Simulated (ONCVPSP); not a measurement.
## Building the ONCV potential for francium (PW91, scalar-relativistic).

ONCVPSP 4.0.1 input, shortened (lines: element, Z, core and valence counts, functional; n l f; lmax; l rc ep ncon nbas qcut; lloc lpopt rc5 dvloc0; l nproj debl; icmod fcfact rcfact), PW91, scalar-relativistic:

```
  Fr 87.00   15    1  -109134      upf
    1    0    2.00
    2    0    2.00
    2    1    6.00
    3    0    2.00
    3    1    6.00
    3    2   10.00
    4    0    2.00
    4    1    6.00
    4    2   10.00
    4    3   14.00
    5    0    2.00
    5    1    6.00
    5    2   10.00
    6    0    2.00
    6    1    6.00
    7    0    1.00
    2
    0    4.00    0.00    4    8    1.80
    1    4.25    0.25    4    7    2.00
    2    4.15    0.07    4    8    2.10
    4    5    2.90    6.00
    0    2    3.20
    1    2    1.40
    2    2    2.20
    3    2.75    1.05
```

All-electron outer shells of the reference configuration (PW91, scalar-relativistic, ld1.x):

```tsv
shell	level (eV)	outermost node (bohr)	outermost maximum (bohr)
7s	-2.18	2.12	4.58
```

Task: Is a potential produced?

Result: No. ONCVPSP 4.0.1 stopped with "ERROR pspot: first pseudo wave function has node, program will stop": the optimised pseudo-wave of the first projector has a node, so the radial equation cannot be inverted for a potential. It happened in the s channel.

Cost: the ONCVPSP run behind this lasted 0.7 s of wall time on one thread (processor not recorded).
